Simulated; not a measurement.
`N=[C](N)[GeH3]` and `N=C(N)[SiH3]` differ in one atom or group.

PBE0-D4/def2-TZVP geometries, multiplicity 1. Each molecule was computed in one conformer, which needn't be the lowest.

Scalar relativity is left out up to krypton.

```json
{"property": "HOMO energy (ωB97M-V/def2-TZVPP) / eV", "`N=[C](N)[GeH3]`": "-9.44"}
{"property": "HOMO–LUMO gap (PBE/def2-TZVPP) / eV", "`N=[C](N)[GeH3]`": "5.10"}
{"property": "size of the dipole moment (B3LYP/def2-TZVPP) / D", "`N=[C](N)[GeH3]`": "3.20"}
{"property": "HOMO energy (PBE0/def2-TZVPP) / eV", "`N=[C](N)[GeH3]`": "-7.16"}
{"property": "HOMO energy (B3LYP/def2-TZVPP) / eV", "`N=[C](N)[GeH3]`": "-6.93"}
{"property": "size of the dipole moment (ωB97M-V/def2-TZVPP) / D", "`N=[C](N)[GeH3]`": "3.20"}
```

(1) What does the change do to each property? (An estimate is asked.)

Answers

(1) The program gave:
```tsv
property	`N=C(N)[SiH3]`	shift
HOMO energy (ωB97M-V/def2-TZVPP) / eV	-9.44	0.00
HOMO–LUMO gap (PBE/def2-TZVPP) / eV	4.91	-0.19
size of the dipole moment (B3LYP/def2-TZVPP) / D	3.26	0.06
HOMO energy (PBE0/def2-TZVPP) / eV	-7.16	0.00
HOMO energy (B3LYP/def2-TZVPP) / eV	-6.94	-0.01
size of the dipole moment (ωB97M-V/def2-TZVPP) / D	3.26	0.06
```

Dipoles are sizes alone; their direction can turn.

B3LYP here is the variant with VWN-RPA as its local correlation; programs differ in this.

Positive LUMOs are unbound, so they and the gaps depend on the basis.

Wall-clock times of runs on species here (10 atoms): PBE0-D4/def2-TZVPP single point (2 runs), 2.6 to 6 s each on 2 to 4 threads; B97M-V/def2-TZVPP single point, 16 s on 2 threads; PBE0-D4/def2-TZVP relaxation (2 runs), 34 to 66 s each on 2 to 4 threads; PBE0-D4/def2-TZVP vibrational analysis, 4.4 min on 2 threads. They ran on Arm Neoverse N1 or Arm Neoverse V1. The hosts were shared with other jobs. The program was a development build.
